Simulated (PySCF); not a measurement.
Compound: C₅H₁₂OSSi.
Z-matrix (Å and degrees, PBE0-D3(BJ)/def2-SVP geometry), rows numbered from 1:
```
C 
S   1  1.8209
Si  2  2.1492  1  100.87
C   3  1.8844  2  111.51  1    63.79
C   4  1.5308  3  109.15  2    73.58
O   5  1.4044  4  113.07  3    55.64
C   6  1.4039  5  115.13  4   -73.91
C   7  1.5325  6  113.24  5    73.16
H   1  1.0984  2  106.93  3   175.37
H   1  1.0992  2  111.69  3   -66.03
H   1  1.0997  2  111.35  3    56.91
H   3  1.4971  2  109.91  1   -60.72
H   4  1.1042  3  108.08  2  -167.52
H   4  1.1023  3  112.42  2   -49.59
H   5  1.1014  4  110.53  3   174.35
H   5  1.1099  4  109.53  3   -67.61
H   7  1.1013  6  105.99  5  -165.73
H   7  1.1094  6  110.11  5   -50.09
H   8  1.1020  3  111.56  2    44.55
H   8  1.1034  3  108.37  2   162.49
```

Level: B3LYP/def2-SVPD in PySCF, non-relativistic, on one gas-phase PBE0-D3(BJ)/def2-SVP geometry that isn't relaxed in the solvent. The solvent is an IEF-PCM continuum (Bondi radii, 1.10 Å for H, scaled by 1.2), and excitations are vertical TDDFT with non-equilibrium linear response and a frozen core. Specific hydrogen bonds and non-electrostatic terms are outside this model.

Gas-phase singlets (H = HOMO, L = LUMO):

```json
{"state": "S1", "E (eV)": "5.378", "λ (nm)": "231", "f": "0.003", "leading configurations": "H→L 96%"}
{"state": "S2", "E (eV)": "6.018", "λ (nm)": "206", "f": "0.020", "leading configurations": "H→L+1 78%, H→L+2 16%"}
{"state": "S3", "E (eV)": "6.219", "λ (nm)": "199", "f": "0.020", "leading configurations": "H→L+2 80%, H→L+1 15%"}
{"state": "S4", "E (eV)": "6.465", "λ (nm)": "192", "f": "0.002", "leading configurations": "H-1→L 97%"}
{"state": "S5", "E (eV)": "6.619", "λ (nm)": "187", "f": "0.004", "leading configurations": "H→L+4 82%, H→L+3 9%"}
```

Task: How does the list change in water (ε = 78.36)?

Result: 
```tsv
state	E (eV)	λ (nm)	f	leading configurations	change by rank (eV)
S1	5.533	224	0.007	H→L 96%	+0.155
S2	6.049	205	0.034	H→L+1 88%	+0.031
S3	6.408	193	0.026	H→L+2 89%	+0.189
S4	6.632	187	0.002	H-1→L 96%	+0.167
S5	6.733	184	0.004	H→L+3 58%, H→L+4 21%	+0.114
```

Task: The ground-state energy changes by -0.220 eV from gas to water. By how much does the total energy of gas-phase S2 change?

Result: E(S2) = E(S0) + excitation energy, so it changes by -0.220 + 0.031 = -0.189 eV: it is lowered less than the ground state, which is what a blue shift means. This is the vertical state, with the slow part of the continuum still set for S0.

Task: How do the frontier levels move from gas to water?

Result: 
```
orbital  gas (eV)  solvent (eV)  change (eV)                   Löwdin shares, gas               Löwdin shares, solvent
 LUMO+2      0.54          0.65        +0.11   S2 36 %, Si3 14 %, H12 9 %, C4 5 %   S2 32 %, Si3 13 %, H12 9 %, C4 6 %
 LUMO+1      0.32          0.40        +0.08    Si3 14 %, S2 11 %, C8 7 %, C7 7 %    S2 25 %, Si3 11 %, C7 8 %, C8 6 %
   LUMO     -0.07          0.10        +0.17   S2 38 %, C1 15 %, Si3 10 %, H9 6 %   S2 43 %, C1 14 %, Si3 12 %, H9 5 %
   HOMO     -6.54         -6.56        -0.02            S2 67 %, C1 10 %, Si3 8 %    S2 65 %, C1 10 %, Si3 8 %, C4 4 %
 HOMO-1     -7.24         -7.25        -0.01      O6 54 %, C8 8 %, C7 8 %, C5 8 %      O6 51 %, C8 9 %, C7 8 %, C5 8 %
 HOMO-2     -7.99         -7.89        +0.10   S2 36 %, C4 16 %, Si3 13 %, C5 6 %  C4 21 %, S2 19 %, Si3 16 %, C8 10 %
 HOMO-3     -8.15         -8.03        +0.12  C8 26 %, Si3 17 %, S2 10 %, C7 10 %   S2 25 %, C8 18 %, Si3 14 %, C7 8 %
```

The HOMO–LUMO gap goes from 6.47 to 6.67 eV. Rows go by rank; for HOMO-3 and HOMO-2 the atom shares or the degeneracy differ between the runs, so the row needn't follow one orbital.

Cost: of two timed runs behind this (TDDFT B3LYP/def2-SVPD; inputs of 20 atoms), the shorter took 1.8 min of wall time and the longer 7.1 min, on one thread of Arm Neoverse N1. The hosts were shared with other jobs.
